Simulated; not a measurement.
Input (CCSD(T)/def2-SVPD):

Input:
```yaml
crystal:
  periodic: [false, false, false]
  atoms:
    - {symbol: Te, position_ang: [-0.00000000, -0.00000000, -0.55241785]}
    - {symbol: Cl, position_ang: [0.00000000, 0.00000000, 1.68974872]}
basis:
  gaussian:
    orbitals: def2-SVPD
total_charge: 1
magnetization: {spin_polarized: false}
correlation: {method: ccsd_t, electrons: outside_noble_gas}
output: {forces: true}
```

Output:

```
Functional definition: HF
integrals: 0.04 GiB planned
689 factors; integrals over basis functions are off by at most 2.8e-4 eV
mean field: 0.17 GiB planned
mean field evaluation 1: about -19753.5673 eV, gradient 2.4e1 eV
mean field evaluation 2: about -19753.6594 eV, gradient 2.4e1 eV
mean field evaluation 4: about -19755.5553 eV, gradient 1.4e0 eV
mean field evaluation 8: about -19755.5744 eV, gradient 1.6e-3 eV
mean field evaluation 16: about -19755.4619 eV, gradient 1.4e0 eV
mean field evaluation 32: about -19755.5717 eV, gradient 5.3e-1 eV
mean field evaluation 64: about -19743.9353 eV, gradient 3.3e1 eV
mean field -19755.57442080 eV, -726.0039691549 hartree, gradient 2.4e-6 eV, S^2 0.000000; 4 other end points of the search recorded, 0 dependent functions left out; unrestricted orbitals would lower it
mean field evaluation 96: about -19756.6577 eV, gradient 2.8e0 eV
unrestricted determinant -19756.90219498 eV, -726.0527639564 hartree, S^2 1.0244
14 core orbitals not correlated
reference -19755.57442080 eV, -726.0039691549 hartree; 6, 6 occupied and 42, 42 virtual orbitals, 689 factors
densities: 0.13 GiB planned
second order -6.12380897 eV of doubles, -0.00000000 eV of singles
coupled cluster: 0.11 GiB planned
cycle   1  -6.51792477 eV  change   -3.9e-1 eV  update   9.8e-2
cycle   2  -6.73419541 eV  change   -2.2e-1 eV  update   3.9e-2
cycle   3  -6.83441136 eV  change   -1.0e-1 eV  update   3.2e-2
cycle   4  -6.83718196 eV  change   -2.8e-3 eV  update   1.6e-2
cycle   5  -6.84426796 eV  change   -7.1e-3 eV  update   9.1e-3
cycle   6  -6.85051710 eV  change   -6.2e-3 eV  update   5.9e-3
cycle   7  -6.85450164 eV  change   -4.0e-3 eV  update   3.9e-3
cycle   8  -6.85670865 eV  change   -2.2e-3 eV  update   1.8e-3
cycle   9  -6.85671616 eV  change   -7.5e-6 eV  update   5.4e-4
cycle  10  -6.85675888 eV  change   -4.3e-5 eV  update   1.7e-4
cycle  11  -6.85682336 eV  change   -6.4e-5 eV  update   6.5e-5
cycle  12  -6.85683079 eV  change   -7.4e-6 eV  update   2.8e-5
cycle  13  -6.85682720 eV  change    3.6e-6 eV  update   1.1e-5
cycle  14  -6.85681572 eV  change    1.1e-5 eV  update   4.7e-6
cycle  15  -6.85681324 eV  change    2.5e-6 eV  update   1.5e-6
coupled cluster: 0.11 GiB planned
perturbative correction -0.31549398 eV, -0.0115941900 hartree
the calculation of the forces begins
Total energy: -19762.74672802 eV, -726.2675465838 hartree
Atom 0 at    -0.000000    -0.000000    -0.552418 Å, force    -0.000000     0.000000    -1.228311 eV/Å
Atom 1 at     0.000000     0.000000     1.689749 Å, force    -0.000000     0.000000     1.228311 eV/Å
Dipole moment:     0.000000    -0.000000    -0.209433 e Å
```

This is an excited singlet: at this geometry the triplet lies 1.00 eV lower at CCSD(T)/CBS(def2-TZVPPD,def2-QZVPPD).
